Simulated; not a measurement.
Og, configuration [Rn] 5f14 6d10 7s1 7p6 7d1 (a chosen configuration; the ground configuration is not known).

Calculated with a radial shooting solver on a logarithmic mesh with Libxc functionals: scalar-relativistic Kohn-Sham, r2SCAN, spin-polarised, spherical densities, finite nucleus; open shells are filled with parallel spins first (spin-orbit coupling, left out, can overturn this in heavy ions); meta-GGA in the generalised Kohn-Sham scheme; Fermi nuclear charge, rms radius 6.14 fm (estimated from 0.836 A^(1/3) + 0.57 fm).

Energy parts (eV):
| part | energy |
|---|---|
| total | -1473857.85 |
| kinetic | 2056987.59 |
| electron-nucleus | -4021875.77 |
| Hartree | 511558.97 |
| exchange-correlation | -20528.65 |

Orbitals (lengths in bohr, moments of r in powers of bohr; <r^-3> diverges for s and p1/2):
orbital  occ.  eigenvalue (eV)  <r^-3>
1s up       1        -222916.3       -
1s down     1        -222916.2       -
2s up       1        -46730.51       -
2s down     1        -46730.49       -
2p up       3        -33608.52  151100
2p down     3        -33608.50  151100
3s up       1        -12729.24       -
3s down     1        -12729.21       -
3p up       3        -9249.639   40800
3p down     3        -9249.611   40800
3d up       5        -7370.523    3266
3d down     5        -7370.494    3266
4s up       1        -3765.662       -
4s down     1        -3765.609       -
4p up       3        -2641.483   12150
4p down     3        -2641.426   12150
4d up       5        -1925.839   925.0
4d down     5        -1925.778   925.0
4f up       7        -1293.064   216.3
4f down     7        -1293.010   216.3
5s up       1        -1048.584       -
5s down     1        -1048.520       -
5p up       3        -671.8428    3578
5p down     3        -671.7718    3579
5d up       5        -404.8315   247.1
5d down     5        -404.7275   247.1
6s up       1        -231.3873       -
6s down     1        -231.2825       -
5f up       7        -164.0837   45.68
5f down     7        -163.9657   45.69
6p up       3        -121.1723   829.0
6p down     3        -121.0130   832.0
6d up       5         -43.7921   41.59
6d down     5         -43.1657   42.30
7s up       1         -34.8481       -
7s down     0         -33.3991       -
7p up       3         -12.0503   114.8
7p down     3         -11.3838   105.8
7d up       1          -0.6621  0.7839

The highest occupied level is 7d up at -0.662 eV. The configuration is held as typed, so some empty levels lie below it. The spin density at the nucleus is 6211 e/bohr^3 (1s 25, 2s 10, 3s 5, 4s 3, 5s 9, 6s 30, 7s 6128). Spin moment in Bohr magnetons: 2. The density falls to 0.001 e/bohr^3 at r = 4.79 bohr. Summed over all electrons, <r^2> = 157.6 bohr^2, which gives a Langevin (diamagnetic) susceptibility term of -125 x 10^-6 cm^3/mol. The electron density at the nucleus is 7.181e+07 e/bohr^3 (large components only).

Time and hardware: the run behind this needed 0.36 s of wall time on one thread (processor not recorded).
